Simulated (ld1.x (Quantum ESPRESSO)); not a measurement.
# An all-electron radial function and its pseudo partner (actinium (Ac))

Columns: radius, all-electron u(r) and pseudo u(r) of the 6p shell (level -19.74 eV) of actinium in the configuration [Xe] 4f14 5d10 6s2 6p6 6d1.5 7s1.5 7p0; PBE, scalar-relativistic, TM scheme, ld1.x (Quantum ESPRESSO) 7.5.

```json
{"r (bohr)": "0.175", "all-electron": "-0.0103", "pseudo": "0.0107"}
{"r (bohr)": "0.350", "all-electron": "0.1899", "pseudo": "0.0435"}
{"r (bohr)": "0.525", "all-electron": "-0.3227", "pseudo": "0.1005"}
{"r (bohr)": "0.700", "all-electron": "-0.4211", "pseudo": "0.1849"}
{"r (bohr)": "0.875", "all-electron": "-0.1559", "pseudo": "0.2981"}
{"r (bohr)": "1.050", "all-electron": "0.2031", "pseudo": "0.4364"}
{"r (bohr)": "1.225", "all-electron": "0.5055", "pseudo": "0.5849"}
{"r (bohr)": "1.400", "all-electron": "0.7069", "pseudo": "0.7180"}
{"r (bohr)": "1.575", "all-electron": "0.8120", "pseudo": "0.8078"}
{"r (bohr)": "1.750", "all-electron": "0.8421", "pseudo": "0.8399"}
{"r (bohr)": "1.925", "all-electron": "0.8202", "pseudo": "0.8200"}
{"r (bohr)": "2.100", "all-electron": "0.7662", "pseudo": "0.7662"}
{"r (bohr)": "2.275", "all-electron": "0.6949", "pseudo": "0.6949"}
{"r (bohr)": "2.450", "all-electron": "0.6170", "pseudo": "0.6170"}
{"r (bohr)": "2.625", "all-electron": "0.5391", "pseudo": "0.5391"}
{"r (bohr)": "2.800", "all-electron": "0.4654", "pseudo": "0.4654"}
{"r (bohr)": "2.975", "all-electron": "0.3981", "pseudo": "0.3981"}
{"r (bohr)": "3.150", "all-electron": "0.3381", "pseudo": "0.3381"}
{"r (bohr)": "3.325", "all-electron": "0.2855", "pseudo": "0.2855"}
{"r (bohr)": "3.500", "all-electron": "0.2400", "pseudo": "0.2400"}
{"r (bohr)": "3.675", "all-electron": "0.2010", "pseudo": "0.2010"}
{"r (bohr)": "3.850", "all-electron": "0.1678", "pseudo": "0.1678"}
{"r (bohr)": "4.025", "all-electron": "0.1398", "pseudo": "0.1398"}
{"r (bohr)": "4.200", "all-electron": "0.1161", "pseudo": "0.1161"}
{"r (bohr)": "4.375", "all-electron": "0.0962", "pseudo": "0.0962"}
{"r (bohr)": "4.550", "all-electron": "0.0797", "pseudo": "0.0797"}
```

(1) How many radial nodes do the two functions have?

(2) At about which radius was the pseudo-wave matched?

(3) Is the pseudo-wave norm-conserving?

Answers

(1) The all-electron 6p function has n − l − 1 = 4 (the table is too coarse to show those close to the nucleus); the pseudo-wave has 0, since the states of the same l below it are removed with the core.

(2) 2.15 bohr. The columns agree to 0.0005 from 1.93 bohr on; several derivatives are matched, so the curves merge somewhat inside the radius.

(3) Yes: the TM scheme keeps the norm inside the radius equal to the all-electron one, which fixes the energy derivative of the logarithmic derivative at the level.

Time and hardware: the calculation behind this took 5.3 s (wall time) on one thread (processor not recorded).
